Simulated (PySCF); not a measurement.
ClMg (SMILES [Mg][Cl]), doublet, geometry from GFN2-xTB (such geometries of metal compounds can be far from the true shape) (the spin is typed, not shown lowest).

Input for PySCF:
```python
from pyscf import gto, scf, dft

mol = gto.M(
    atom='''
Mg   -0.00000000   -0.00000000   -1.26784659
Cl    0.00000000    0.00000000    0.89495053
''',
    basis='6-311+g(2d,p)',
    spin=1,
    verbose=4,
)

mf = dft.UKS(mol)
mf.xc = 'blyp'
mf = mf.density_fit(auxbasis='def2-universal-jkfit')
mf.kernel()
```

Question: What does this run give for the HOMO energy, Mulliken (on the basis functions themselves) charges in atom order, nuclear repulsion energy, total energy, dipole moment, number of basis functions?

Answer: 
| Item | Value |
|---|---|
| HOMO energy | -4.73 eV |
| Mulliken (on the basis functions themselves) charges in atom order | Mg1 0.46, Cl2 -0.46 |
| nuclear repulsion energy | 49.9132 Eh |
| total energy | -660.3449 Eh |
| dipole moment | 3.23 D |
| number of basis functions | 70 |

These values belong to the state on which the SCF converged, which isn't shown to be the lowest.
